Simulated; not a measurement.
A set of 12 reactions (substitution), with CCSD(T)/CBS values in kJ/mol:

```json
{"reaction": "`OCCCF` + `O[SiH2]O` → `OCO[SiH2]O` + `CCF`", "ΔE": "15.5"}
{"reaction": "`C/N=C\\[Se]C` + `CBNC` → `CBN(C)C` + `C/N=C/[SeH]`", "ΔE": "36.2"}
{"reaction": "`O[SiH2][CH2][GaH2]` + HCl → `O[SiH2]CCl` + `[GaH3]`", "ΔE": "106.5"}
{"reaction": "`NC(F)[SiH2]Cl` + `OCS` → `NC(F)OCS` + `[SiH3]Cl`", "ΔE": "3.9"}
{"reaction": "`C[CH]([SiH3])[AlH][NH2]` + `[F][Al]([F])[SH]` → `C[S][Al]([F])[F]` + `[NH2][AlH][CH2][SiH3]`", "ΔE": "-2.3"}
{"reaction": "`CCBO` + `C[Si](O)(F)F` → `CCO[Si](C)(F)F` + `BO`", "ΔE": "81.6"}
{"reaction": "`C[SiH2][AsH2]` + `CCCCN` → `CCCCNC` + `[SiH3][AsH2]`", "ΔE": "69.1"}
{"reaction": "`CO[SiH2]B(O)F` + `OC(F)[TeH]` → `COC(F)[TeH]` + `O[SiH2]B(O)F`", "ΔE": "2.3"}
{"reaction": "`C[SiH](Cl)[SbH2]` + `[NH2][SnH2][OH]` → `C[NH][SnH2][OH]` + `Cl[SiH2][SbH2]`", "ΔE": "89.7"}
{"reaction": "`CO[CH2][AlH][OH]` + `N=C=N` → `COCN=C=N` + `[OH][AlH2]`", "ΔE": "22.6"}
{"reaction": "`F/C=C/F` + HCl → `F/C=C/Cl` + H–F", "ΔE": "-33.4"}
{"reaction": "`CCBO` + `[OH][GeH2][SH]` → `C[O][GeH2][SH]` + `CBO`", "ΔE": "40.1"}
```

Calculated with an electronic-structure code (gas phase, PBE0-D4/def2-TZVP geometries, no zero-point term in ΔE). CCSD(T)/CBS is the MP2 limit (def2-TZVPP, def2-QZVPP) plus CCSD(T) − MP2 in def2-TZVPP, frozen cores. This one scheme is used for every species. Double bonds are as drawn, so ΔE can hold a change between cis and trans. DFT in def2-TZVPP. B3LYP here is the variant with VWN-RPA as its local correlation; programs differ in this. def2 core potentials past Kr. For As, Ga, Ge, Sb, Se, Sn, Te outer-core shells are correlated without core-valence functions, which leaves a few kJ/mol of doubt a bond. Scalar relativity is left out up to krypton. Each species was taken in one conformer, which may not be the lowest. Close contacts that the SMILES don't draw, and that count in the energies: Ga···O 2.24 Å in `O[SiH2][CH2][GaH2]`.

Q: Give the mean, mean absolute and largest difference (level minus CCSD(T)/CBS, kJ/mol) for: r2SCAN-D4, PBE0-D4, B2PLYP, PBE, PBE0, B3LYP, HF/def2-TZVPP, MP2/def2-TZVPP, SCS-MP2/def2-TZVPP, HF/def2-QZVPP, SCS-MP2/def2-QZVPP, HF/CBS(def2), MP2/CBS(def2), CCSD/CBS(def2). (Estimate.)

A: Computed: 
```tsv
level	mean	mean absolute	largest
r2SCAN-D4	0.0	3.9	10.6
PBE0-D4	-0.6	2.8	-6.7
B2PLYP	-2.3	4.2	-10.8
PBE	-0.6	5.4	-14.3
PBE0	-0.6	3.6	-10.1
B3LYP	-3.4	6.6	-20.5
HF/def2-TZVPP	-8.5	12.3	-27.5
MP2/def2-TZVPP	0.4	2.7	7.0
SCS-MP2/def2-TZVPP	-2.5	3.0	-6.8
HF/def2-QZVPP	-8.7	12.4	-29.6
SCS-MP2/def2-QZVPP	-1.7	1.8	-5.0
HF/CBS(def2)	-8.7	12.4	-29.9
MP2/CBS(def2)	1.8	4.1	-11.8
CCSD/CBS(def2)	-0.3	0.9	2.8
```

The largest T1 diagnostic in the set is 0.017, for `N=C=N` (customary mark 0.02).

CCSD(T)/CBS is a level of theory with its own doubt, and the functionals carry their triple-zeta basis error, so these figures describe this set and don't rank the functionals.

Wall times of runs on species here (2 to 19 atoms): PBE0-D4/def2-TZVPP single point (46 runs), 0.15 to 7.5 s each on 2 to 4 threads, plus one NVIDIA H100 GPU for 2 of the runs; r2SCAN-D4/def2-TZVPP single point (46 runs), 0.5 to 12 s each on 2 to 4 threads, plus one NVIDIA H100 GPU for 2 of the runs; MP2/def2-QZVPP single point (39 runs), 3.1 to 42 s each on 2 to 4 threads, plus one NVIDIA H100 GPU for 5 of the runs; CCSD(T)/def2-QZVPP single point (7 runs), 0.75 to 37 s each on 2 to 4 threads; PBE0-D4/def2-TZVP vibrational analysis (32 runs), 1.2 s to 4.4 min each on 2 to 4 threads, plus one NVIDIA H100 GPU for 2 of the runs; CCSD(T)/def2-TZVPP single point (46 runs), 0.25 s to 15 min each on 2 to 4 threads, plus one NVIDIA H100 GPU for 5 of the runs. They ran on various AMD EPYC, Arm Neoverse and Intel Xeon processors (where recorded). Some hosts and some GPUs were shared with other jobs. The program was a development build.
